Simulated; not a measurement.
Reaction (ligand exchange at a Ga–N bond): `OB[NH][GaH2]` + `PP` → `P[PH][GaH2]` + `NBO`

Gas-phase electronic energies from the program, PBE0-D4/def2-TZVP geometries. CCSD(T)/CBS adds triple-zeta CCSD(T) − MP2 to the extrapolated MP2 energy (def2 sets, frozen cores). This one scheme is used for every species. DFT in def2-TZVPP. For Ga outer-core shells are correlated without core-valence functions, which leaves a few kJ/mol of doubt a bond. Scalar relativity is left out up to krypton. Each species was taken in one conformer, which may not be the lowest. Close contacts that the SMILES don't draw, and that count in the energies: Ga···O 2.21 Å in `OB[NH][GaH2]`.

| level | ΔE (kJ/mol) | difference from CCSD(T)/CBS |
| --- | --- | --- |
| PBE-D4 | -31.2 | -17.9 |
| PBE0-D4 | -26.5 | -13.2 |
| BHLYP-D4 | -9.3 | 4.0 |
| ωB97X-V | -8.2 | 5.1 |
| B2PLYP | -9.1 | 4.2 |
| CAM-B3LYP | -4.0 | 9.3 |
| RPA@PBE/def2-TZVPP | 2.1 | 15.4 |
| HF/def2-TZVPP | 8.9 | 22.2 |
| MP2/def2-QZVPP | -14.1 | -0.8 |
| CCSD/CBS(def2) | -9.7 | 3.6 |
| CCSD(T)/CBS | -13.3 | 0 |

Largest T1 diagnostic among the species: 0.014.

From PBE to PBE0 (25 % exact exchange), in def2-TZVPP and without D4, ΔE moves by +4.6 kJ/mol. In def2-TZVPP, CCSD(T) changes the Hartree–Fock value by −13.5 kJ/mol (the triples alone add −3.6 kJ/mol) and MP2 changes it by −18.0 kJ/mol. Leaving LDA and LC-ωPBE aside and taking each functional with its dispersion term where it has one, the values, not all of them listed here, spread over 25.4 kJ/mol, from PBE-D4 to CAM-B3LYP-D4.

CCSD(T)/CBS has its own doubt, a few kJ/mol and more with outer-core shells, so smaller differences from it don't rank the levels.

Wall times of runs on species here (6 to 9 atoms): PBE-D4/def2-TZVPP single point (4 runs), 1.3 to 3.4 s each; CAM-B3LYP-D4/def2-TZVPP single point (4 runs), 1.6 to 4.2 s each; MP2/def2-QZVPP single point (2 runs), 19 to 26 s each; PBE0-D4/def2-TZVP vibrational analysis (4 runs), 17 s to 2.4 min each. They ran on 2 threads of Arm Neoverse V2 (where recorded). Some hosts were shared, and the program was a development build.
